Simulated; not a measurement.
Charge is removed step by step from the 6s level of Es, starting from [Rn] 5f11 7s2. Calculated with a radial shooting solver on a logarithmic mesh with Libxc functionals: non-relativistic Kohn-Sham, LDA (Slater exchange, Perdew-Wang correlation), spin-unpolarised, spherical densities, point nucleus; relativity is left out, which matters for an element this heavy.

\begin{tabular}{lrrr}
removed (e) & E - E(0) (eV) & eigenvalue (eV) & E minus straight line (eV) \\ \hline
0 & 0.000 & -38.759 & 0.000 \\
0.1 & 3.928 & -39.797 & -0.489 \\
0.2 & 7.960 & -40.852 & -0.872 \\
0.3 & 12.099 & -41.923 & -1.150 \\
0.4 & 16.345 & -43.008 & -1.320 \\
0.5 & 20.701 & -44.107 & -1.380 \\
0.6 & 25.167 & -45.220 & -1.330 \\
0.7 & 29.745 & -46.344 & -1.169 \\
0.8 & 34.436 & -47.481 & -0.894 \\
0.9 & 39.242 & -48.628 & -0.504 \\
1 & 44.162 & -49.787 & 0.000 \\
\end{tabular}

Removing the whole electron costs 44.162 eV by Delta-SCF, against 38.759 eV from minus the eigenvalue at the starting occupation. Slater's transition state (half an electron removed) gives 44.107 eV. Integrating minus the eigenvalue over the occupation (Janak's theorem) gives 44.162 eV. The mean slope of the eigenvalue, de/dn, is 11.0 eV per electron.

Cost: 11 timed runs behind this took 0.13 to 0.14 s of wall time each (median 0.13 s), on one thread (processor not recorded).
